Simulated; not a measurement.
Reaction (formal exchange of groups at a C–Ge bond): `[CH3][Ge]([CH3])([CH3])[C]#N` + `CC1CO1` → `N#CCC1CO1` + `[CH3][GeH]([CH3])[CH3]`

Gas-phase electronic energies from the program, PBE0-D4/def2-TZVP geometries. CCSD(T)/CBS is the MP2 limit (def2-TZVPP, def2-QZVPP) plus CCSD(T) − MP2 in def2-TZVPP, frozen cores. DFT in def2-TZVPP. HSE06 is defined as in plane-wave codes. For Ge outer-core shells are correlated without core-valence functions, which leaves a few kJ/mol of doubt a bond. Scalar relativity is left out up to krypton. One conformer a species, not always the lowest.

```
             level  ΔE (kJ/mol)  difference from CCSD(T)/CBS
         r2SCAN-D4         55.8                         -5.8
           PBE0-D4         53.0                         -8.6
          PBE-QIDH         57.7                         -3.9
              PBE0         51.9                         -9.7
             HSE06         51.9                         -9.7
     HF/def2-TZVPP         60.0                         -1.6
SCS-MP2/def2-TZVPP         64.8                          3.2
    MP2/def2-QZVPP         64.1                          2.5
SCS-MP2/def2-QZVPP         63.8                          2.2
      HF/CBS(def2)         59.6                         -2.0
       CCSD(T)/CBS         61.6                            0
```

Task: What do rigid-rotor, harmonic-oscillator terms from PBE0-D4/def2-TZVP frequencies (298.15 K, 1 bar) make of the CCSD(T)/CBS value? (An estimate is asked.)

Result: The calculation gave: ΔZPE = -3.7 kJ/mol, ΔH = +56.1 kJ/mol, ΔS = -5 J/(mol·K), ΔG = +57.5 kJ/mol.

Largest T1 diagnostic among the species: 0.012.

At CCSD(T), def2-SVP lies −11.0 kJ/mol from the extrapolated value and def2-TZVPP +1.7 kJ/mol. Leaving LDA and LC-ωPBE aside and taking each functional with its dispersion term where it has one, the values, not all of them listed here, spread over 8.2 kJ/mol, from PBE-D4 to B2PLYP. LDA lies −9.0 kJ/mol from PBE without D4.

CCSD(T)/CBS has its own doubt, a few kJ/mol and more with outer-core shells, so smaller differences from it don't rank the levels.

Wall-clock times of runs on species here (10 to 15 atoms): PBE-D4/def2-TZVPP single point (4 runs), 2 to 8.6 s each on 2 to 4 threads; r2SCAN-D4/def2-TZVPP single point (4 runs), 3.7 to 14 s each on 2 to 4 threads; PBE0-D4/def2-TZVP relaxation (4 runs), 10 to 32 s each on 2 to 4 threads, plus one NVIDIA H100 GPU for one of the runs; PBE0-D4/def2-TZVP vibrational analysis (4 runs), 2.5 to 6 min each on 2 to 4 threads, plus one NVIDIA H100 GPU for one of the runs. The processor was Intel Xeon Platinum 8488C (where recorded). Some hosts and some GPUs were shared with other jobs. The program was a development build.
